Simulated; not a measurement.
Total energies of GaMe2Ph (C₈H₁₁Ga) from the program at PBE-D4/def2-TZVP, gas phase (1 Eh = 27.2114 eV = 2625.5 kJ/mol). The reference geometry is relaxed at PBE-D4/def2-SVP.

```xyz
20

Ga    1.152   -0.547    0.918
C     0.987   -0.302    2.880
H    -0.043   -0.522    3.226
H     1.198    0.757    3.142
H     1.696   -0.937    3.447
C     2.697   -1.444    0.055
H     3.041   -0.879   -0.836
H     2.390   -2.451   -0.300
H     3.553   -1.574    0.746
C    -0.296    0.141   -0.236
C    -0.277   -0.065   -1.636
C    -1.307    0.417   -2.460
C    -2.380    1.127   -1.895
C    -2.420    1.348   -0.508
C    -1.389    0.856    0.308
H     0.561   -0.615   -2.097
H    -1.274    0.244   -3.548
H    -3.188    1.510   -2.538
H    -3.262    1.904   -0.064
H    -1.440    1.031    1.396
```

```csv
state,geometry,energy (Eh)
charge 0 singlet,reference,-2235.74626
charge 1 doublet,reference,-2235.43040
charge -1 doublet,reference,-2235.74364
charge -1 doublet,relaxed at PBE-D4/def2-SVP,-2235.75046
free Ga atom (doublet),–,-1924.51515
free C atom (triplet),–,-37.79597
free H atom (doublet),–,-0.49962
```

(1) Work out the vertical ionisation energy to the doublet.

(2) Work out the vertical electron affinity, to the doublet.

(3) Give the fundamental gap IE − EA, the Mulliken electronegativity (IE + EA)/2 and the hardness (IE − EA)/2.

(4) How much does the charge -1 doublet relax, and what is the adiabatic electron affinity?

(5) What is the binding energy per atom against free atoms?

(1) E(charge 1 doublet) − E(charge 0 singlet) = -2235.43040 − (-2235.74626) = 0.31586 Eh = 8.59 eV. For comparison, −ε of the highest occupied level is 6.21 eV at this level, 2.38 eV less.

(2) E(charge 0 singlet) − E(charge -1 doublet) = -2235.74626 − (-2235.74364) = -0.00262 Eh = -0.07 eV; so near zero that its sign isn't settled. The basis lacks diffuse functions, which makes affinities too small.

(3) From the values in Eh: IE − EA = 0.31586 − (-0.00262) = 0.31848 Eh = 8.67 eV; (IE + EA)/2 = 4.26 eV; (IE − EA)/2 = 4.33 eV. The HOMO–LUMO gap of the same run is 4.23 eV, 4.44 eV smaller than the fundamental gap.

(4) Relaxation: -2235.74364 − (-2235.75046) = 0.00682 Eh = 0.19 eV. Adiabatic electron affinity: 0.00420 Eh = 0.11 eV, without zero-point energy. 

(5) Atoms: 1 × (-1924.51515) + 8 × (-37.79597) + 11 × (-0.49962) = -2232.37873 Eh. Binding: -2232.37873 − (-2235.74626) = 3.36753 Eh = 91.64 eV, or 4.58 eV for each of 20 atoms (no zero-point energy, no counterpoise term).

At PBE-D4/def2-TZVP the gap within one spin of the charge 1 doublet nearly closes, so an electron or hole may be smeared out by delocalisation error. At PBE-D4/def2-TZVP the highest occupied level of the charge -1 doublet lies above zero (up to 2.24 eV). Energy differences put its binding near zero (-0.07 eV; vertical, to the charge 0 singlet, at PBE-D4/def2-TZVP), which leaves it undecided. At PBE-D4/def2-TZVP the highest occupied level of the relaxed charge -1 doublet lies above zero (up to 1.57 eV). By energy differences its removal costs 0.11 eV (each at its own geometry, to the charge 0 singlet, at PBE-D4/def2-TZVP); self-interaction error and the lack of diffuse functions both raise the level.

Cost: 4 timed runs behind this (PBE-D4/def2-TZVP single point; inputs of 20 atoms) needed 3.6 to 8.5 s of wall time each, on one NVIDIA H100 GPU, with 2 threads of AMD EPYC 7R13. Launch command: `dft run in.yaml --threads 2 --pin off --events-out ev --progress --plain --max-ram 32768MiB --backend cuda --devices 0, --max-vram 18GiB`. The hosts and some GPUs were shared, and the program was a development build.
